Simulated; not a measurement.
A nudged elastic band was laid between two geometries of H5O3Si (9 atoms, charge 1, multiplicity 1).

Method: RKS PBE-D4/def2-SVP.

| Item | Value |
| --- | --- |
| movable images | 5 |
| climbing image | yes |
| spring | 5.0 eV/Å² |
| optimiser | quadratic models (default) |
| start path | through a guess of the saddle point |
| force threshold | 0.03 eV/Å |
| iteration limit | 60 |
| end points | relaxed |

Image 0:

```xyz
9
Properties=species:S:1:pos:R:3
O -0.507 0.456 -1.464
Si 0.142 0.504 0.031
O 1.572 -0.240 0.273
O -0.859 -0.917 0.678
H -0.665 1.240 -2.023
H -0.182 1.671 0.882
H 2.412 0.219 0.458
H -1.560 -1.271 0.082
H -0.354 -1.662 1.083
```

Image 6:

```xyz
9
Properties=species:S:1:pos:R:3
O -0.512 0.456 -1.461
Si 0.142 0.505 0.032
O 1.572 -0.239 0.274
O -0.858 -0.917 0.676
H -0.663 1.237 -2.026
H -0.180 1.673 0.884
H 2.413 0.218 0.459
H -0.354 -1.661 1.082
H -1.559 -1.270 0.079
```

(1) What changes between the two ends?

(2) Give the energies along the band, and the barrier.

(3) What is the geometry of the highest image?

(4) What are the harmonic wavenumbers there?

Results:

(1) No bond is made or broken. The dihedral O1–Si2–O4–H8 goes from -7 to 126°. The two ends are copies of one structure, up to a mirror image or an exchange of like atoms.

(2) The forces met the threshold. The highest image is number 3 of 0 to 6, 0.048 eV above the ends, which have the same energy within 2 meV. A vibrational analysis at the climbing image gives one clearly imaginary mode, 102i cm⁻¹: a first-order saddle point. Limits of this set-up: the dipole of an ion depends on the origin.

| image | path coordinate (Å) | energy (eV) | dihedral O1–Si2–O4–H8 (°) |
| --- | --- | --- | --- |
| 0 | 0.00 | 0.000 | -7 |
| 1 | 0.63 | 0.019 | 12 |
| 2 | 1.26 | 0.043 | 33 |
| 3 | 1.89 | 0.048 | 61 |
| 4 | 2.69 | 0.036 | 99 |
| 5 | 3.48 | 0.022 | 103 |
| 6 | 4.28 | 0.000 | 126 |

(3) 
```xyz
9
Properties=species:S:1:pos:R:3:forces:R:3
O -0.070 0.672 -1.535 -0.01 0.01 0.01
Si 0.155 0.534 0.068 0.01 0.00 0.00
O 1.611 -0.062 0.470 0.00 0.02 -0.02
O -0.926 -0.952 0.510 -0.01 -0.02 -0.01
H -0.738 1.250 -1.949 0.01 -0.01 -0.01
H -0.459 1.487 1.016 0.00 0.00 0.00
H 2.390 -0.009 -0.115 0.00 -0.01 0.01
H -0.727 -1.827 0.103 -0.01 0.00 0.01
H -1.237 -1.094 1.433 0.01 0.00 0.00
```

(4) 102i, 139, 255, 285, 313, 337, 429, 510, 638, 690, 707, 806, 825, 934, 1053, 1562, 2300, 3580, 3667, 3745, 3749 cm⁻¹.

The run took 2.8 min on 1 thread of Arm Neoverse V1 (shared host), peak memory 0.12 GiB.
